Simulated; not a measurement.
All-electron atom: the astatine ion At70+ in [Ne] 3s2 3p3.

All-electron calculation, scalar-relativistic Kohn-Sham, r2SCAN, spin-polarised, spherical densities, finite nucleus; open shells are filled with parallel spins first (spin-orbit coupling, left out, can overturn this in heavy ions); meta-GGA in the generalised Kohn-Sham scheme; Fermi nuclear charge, rms radius 5.5391 fm. Program: a radial shooting solver on a logarithmic mesh with Libxc functionals.

Energy parts (eV):
| part | energy |
|---|---|
| total | -456957.31 |
| kinetic | 541159.73 |
| electron-nucleus | -1031509.30 |
| Hartree | 38648.68 |
| exchange-correlation | -5256.43 |

Orbitals (lengths in bohr, moments of r in powers of bohr; r(max) is where P^2 peaks):
orbital,occ.,eigenvalue (eV),r(max),<1/r>,<r^2>
1s up,1,-102153.7,0.009299,107.2,0.0003251
1s down,1,-102132.3,0.009298,107.2,0.0003250
2s up,1,-23356.59,0.05402,25.52,0.004800
2s down,1,-23348.00,0.05404,25.51,0.004795
2p up,3,-20789.33,0.04521,22.10,0.004110
2p down,3,-20772.17,0.04525,22.09,0.004108
3s up,1,-9390.370,0.1465,10.19,0.02725
3s down,1,-9331.501,0.1465,10.17,0.02733
3p up,3,-8638.375,0.1455,9.213,0.02741
3p down,0,-8580.259,0.1455,9.202,0.02749
3d up,0,-8060.377,0.1162,8.618,0.02151
3d down,0,-8014.105,0.1157,8.637,0.02146
4s up,0,-4940.608,0.2913,5.381,0.09410
4s down,0,-4896.486,0.2907,5.419,0.09344

The highest occupied level is 3p up at -8638.4 eV. For comparison, the ionisation energy in NIST's Atomic Spectra Database is 8480 eV (theoretical). In exact Kohn-Sham theory the highest level is minus the ionisation energy, but local and semilocal functionals leave it too shallow, through self-interaction and a potential that decays too fast; potentials with the right tail come closer.

Cost: the run behind this needed 0.1 s on one thread (processor not recorded).
